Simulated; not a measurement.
Results of a calculation; reference values are marked as such.
Spin polarisation of the 5f4 shell in U2+. Start: [Rn] 5f(up 2, down 2); electrons of 5f are moved from spin down to spin up, other shells keep equal spins. Level of theory: non-relativistic Kohn-Sham, PBE, spin-polarised, spherical densities, point nucleus (a radial shooting solver on a logarithmic mesh with Libxc functionals). Estimate the energy gained and the exchange splitting at a moment of 4 Bohr magnetons.

Answer. At moment 4 the spin-polarisation energy is -2.253 eV and the 5f exchange splitting 2.254 eV, that is 0.564 eV per Bohr magneton; E = -I m^2/4 would give I = 0.563 eV.

Time and hardware: of two timed runs behind this, the shorter took 0.25 s of wall time and the longer 0.27 s, on one thread (processor not recorded).
